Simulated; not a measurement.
A set of 12 reactions (ligand exchange), with CCSD(T)/CBS values in kJ/mol:

```tsv
reaction	ΔE
`Cl[SiH](Cl)[O][GeH3]` + CH₃SH → `CS[SiH](Cl)Cl` + `[OH][GeH3]`	68.1
`C[BH][ZnH]` + `OC(F)F` → `FC(F)[O][ZnH]` + `BC`	-106.8
`C[SiH]([SiH3])CF` + HCl → `C[SiH](Cl)CF` + SiH₄	-108.0
`CB(O)CN` + H₂S → `CB(O)S` + CH₃NH₂	-73.0
`FB(Cl)Br` + CH₃SH → `CSB(F)Cl` + HBr	-6.4
`N[C@@H](F)[Si@@H](O)F` + H₂Se → `O[SiH](F)[SeH]` + `NCF`	-88.4
`F[Si](Cl)(Cl)Cl` + `CC(C)N` → `CC(C)N[Si](Cl)(Cl)Cl` + H–F	59.3
`FC[SiH3]` + `CC(F)S` → `CC(F)S[SiH3]` + `CF`	-74.1
`N#[C][GaH][Cl]` + `CCNC` → `CC[N](C)[GaH][Cl]` + `C#N`	-17.1
`CO[SiH](N)O` + `O[SiH3]` → `CO[SiH](O)O[SiH3]` + NH₃	-69.9
`F[CH2][GeH2][GeH3]` + `[OH][GeH3]` → `[GeH3][O][GeH3]` + `F[CH2][GeH3]`	2.6
`FC(F)(F)[O][GeH2][Cl]` + HCl → `[Cl][GeH2][Cl]` + `OC(F)(F)F`	-35.2
```

Program: an electronic-structure code. Geometries: PBE0-D4/def2-TZVP. ΔE: electronic, gas phase. CBS: MP2 limit from def2 TZ/QZ plus the TZ coupled-cluster correction, frozen cores. This one scheme is used for every species. Functionals use def2-TZVPP. For Br, Ga, Ge, Se outer-core shells are correlated without core-valence functions, which leaves a few kJ/mol of doubt a bond. Scalar relativity is left out up to krypton. Each species was taken in one conformer, which may not be the lowest.

Give the mean, mean absolute and largest difference (level minus CCSD(T)/CBS, kJ/mol) for: PBE-D4, r2SCAN-D4, PBE0-D4, ωB97X-V, B2PLYP, PBE, SCS-MP2/def2-TZVPP, CCSD/def2-TZVPP, CCSD(T)/def2-TZVPP, HF/def2-QZVPP, MP2/def2-QZVPP, SCS-MP2/def2-QZVPP, MP2/CBS(def2), CCSD/CBS(def2). (An estimate is asked.)

Computed: 
```tsv
level	mean	mean absolute	largest
PBE-D4	2.4	8.0	-17.7
r2SCAN-D4	0.7	3.4	9.2
PBE0-D4	1.5	6.2	12.8
ωB97X-V	2.0	2.9	10.2
B2PLYP	1.4	4.3	12.8
PBE	4.4	10.0	16.5
SCS-MP2/def2-TZVPP	-0.9	4.1	-10.9
CCSD/def2-TZVPP	2.4	3.5	9.1
CCSD(T)/def2-TZVPP	1.6	2.2	4.6
HF/def2-QZVPP	0.8	15.4	33.2
MP2/def2-QZVPP	-3.4	3.6	-9.0
SCS-MP2/def2-QZVPP	-1.9	4.1	-10.4
MP2/CBS(def2)	-4.0	4.4	-9.9
CCSD/CBS(def2)	0.8	2.0	4.4
```

The largest T1 diagnostic in the set is 0.015, for `FC(F)[O][ZnH]` (customary mark 0.02).

CCSD(T)/CBS is a level of theory with its own doubt, and the functionals carry their triple-zeta basis error, so these figures describe this set and don't rank the functionals.

Wall times of runs on species here (2 to 16 atoms): PBE-D4/def2-TZVPP single point (45 runs), 0.2 to 13 s each on 2 to 4 threads, plus one NVIDIA H100 GPU for 4 of the runs; wB97X-V/def2-TZVPP single point (45 runs), 0.4 to 22 s each on 2 to 4 threads, plus one NVIDIA H100 GPU for 4 of the runs; MP2/def2-QZVPP single point (30 runs), 3.9 to 46 s each on 2 to 4 threads, plus one NVIDIA H100 GPU for 6 of the runs; PBE0-D4/def2-TZVP vibrational analysis (36 runs), 1.2 s to 8.4 min each on 2 to 4 threads, plus one NVIDIA H100 GPU for one of the runs. They ran on various AMD EPYC, Arm Neoverse and Intel Xeon processors (where recorded). Some hosts and some GPUs were shared, so the times are rough. The program was a development build.
